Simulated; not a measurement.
A set of 12 reactions (substitution), with CCSD(T)/CBS values in kJ/mol:

| reaction | ΔE |
| --- | --- |
| `C[O][Mg][Cl]` + `O[Si]F` → `CO[Si]F` + `[OH][Mg][Cl]` | -5.5 |
| `F/C=C(\F)C(F)F` + `OC(F)(F)F` → `FC(F)OC(F)(F)F` + `F/C=C/F` | 28.7 |
| `COB(C)[SeH]` + `CC(=N)Cl` → `C/N=C(/C)Cl` + `CB(O)[SeH]` | -26.4 |
| `C[SiH2]C[SiH2]F` + `[OH][In]([F])[F]` → `C[O][In]([F])[F]` + `F[SiH2]C[SiH3]` | 109.5 |
| `C[SiH2][Se]C` + `CNCO` → `CNCOC` + `C[Se][SiH3]` | 84.7 |
| `F/C=C(\F)C(F)F` + HBr → `F/C=C(\F)Br` + `FCF` | 40.8 |
| `C=C(C)S[SiH3]` + NH₃ → `C=C(N)S[SiH3]` + CH₄ | 6.4 |
| `C=CCC#CC` + H–F → `CC#CCF` + `C=C` | 67.2 |
| `BC1=C(C)S1` + NH₃ → `CC1=C(N)S1` + BH₃ | 122.9 |
| `O/C=C\I` + HBr → `Br/C=C/I` + H₂O | 1.4 |
| `C#CC(O)Cl` + H₂S → `C#CC(O)S` + HCl | -7.4 |
| `C=C(C)C(C)=O` + `C=C(O)O` → `C=C(O)OC` + `C=C(C)C=O` | 61.0 |

Calculated with an electronic-structure code (gas phase, PBE0-D4/def2-TZVP geometries, no zero-point term in ΔE). CCSD(T)/CBS is the MP2 limit (def2-TZVPP, def2-QZVPP) plus CCSD(T) − MP2 in def2-TZVPP, frozen cores. This one scheme is used for every species. Double bonds are as drawn, so ΔE can hold a change between cis and trans. DFT in def2-TZVPP. B3LYP here is the variant with VWN-RPA as its local correlation; programs differ in this. Elements past krypton have def2 core potentials. For Br, I, In, Mg, Se outer-core shells are correlated without core-valence functions, which leaves a few kJ/mol of doubt a bond. Scalar relativity is left out up to krypton. One conformer a species, not always the lowest.

Question: Give the mean, mean absolute and largest difference (level minus CCSD(T)/CBS, kJ/mol) for: PBE-D4, r2SCAN-D4, ωB97X-V, ωB97M-V, B2PLYP, r2SCAN, PBE0, B3LYP, HF/def2-TZVPP, MP2/def2-TZVPP, HF/def2-QZVPP, MP2/def2-QZVPP, SCS-MP2/def2-QZVPP, MP2/CBS(def2). (Best estimate.)

Answer: Computed: 
```json
{"level": "PBE-D4", "mean": "-1.6", "mean absolute": "6.5", "largest": "-15.3"}
{"level": "r2SCAN-D4", "mean": "-0.5", "mean absolute": "6.0", "largest": "-15.0"}
{"level": "ωB97X-V", "mean": "-3.3", "mean absolute": "6.7", "largest": "-15.1"}
{"level": "ωB97M-V", "mean": "-1.1", "mean absolute": "4.3", "largest": "-12.3"}
{"level": "B2PLYP", "mean": "-2.7", "mean absolute": "5.0", "largest": "-14.3"}
{"level": "r2SCAN", "mean": "-0.7", "mean absolute": "6.3", "largest": "-15.8"}
{"level": "PBE0", "mean": "-1.3", "mean absolute": "4.5", "largest": "13.0"}
{"level": "B3LYP", "mean": "-4.1", "mean absolute": "8.0", "largest": "-24.6"}
{"level": "HF/def2-TZVPP", "mean": "-5.2", "mean absolute": "12.0", "largest": "-26.9"}
{"level": "MP2/def2-TZVPP", "mean": "-0.4", "mean absolute": "3.1", "largest": "8.0"}
{"level": "HF/def2-QZVPP", "mean": "-5.2", "mean absolute": "12.0", "largest": "-26.5"}
{"level": "MP2/def2-QZVPP", "mean": "0.3", "mean absolute": "4.1", "largest": "10.7"}
{"level": "SCS-MP2/def2-QZVPP", "mean": "-2.1", "mean absolute": "2.3", "largest": "-9.1"}
{"level": "MP2/CBS(def2)", "mean": "0.8", "mean absolute": "4.8", "largest": "12.6"}
```

The largest T1 diagnostic in the set is 0.018, for `BC1=C(C)S1` (customary mark 0.02).

CCSD(T)/CBS is a level of theory with its own doubt, and the functionals carry their triple-zeta basis error, so these figures describe this set and don't rank the functionals.

Wall times of runs on species here (2 to 14 atoms): PBE-D4/def2-TZVPP single point (45 runs), 0.2 to 5.5 s each on 2 to 4 threads; r2SCAN-D4/def2-TZVPP single point (45 runs), 0.45 to 11 s each on 2 to 4 threads; CCSD(T)/def2-QZVPP single point (12 runs), 0.75 to 20 s each on 2 to 4 threads, plus one NVIDIA H100 GPU for 2 of the runs; wB97M-V/def2-TZVPP single point (45 runs), 0.55 to 28 s each on 2 to 4 threads; MP2/def2-QZVPP single point (33 runs), 4.3 to 76 s each on 2 to 4 threads, plus one NVIDIA H100 GPU for one of the runs; CCSD(T)/def2-TZVPP single point (45 runs), 0.25 s to 19 min each on 2 to 4 threads, plus one NVIDIA H100 GPU for one of the runs. They ran on various AMD EPYC, Arm Neoverse and Intel Xeon processors (where recorded). Some hosts and some GPUs were shared, and the program was a development build.
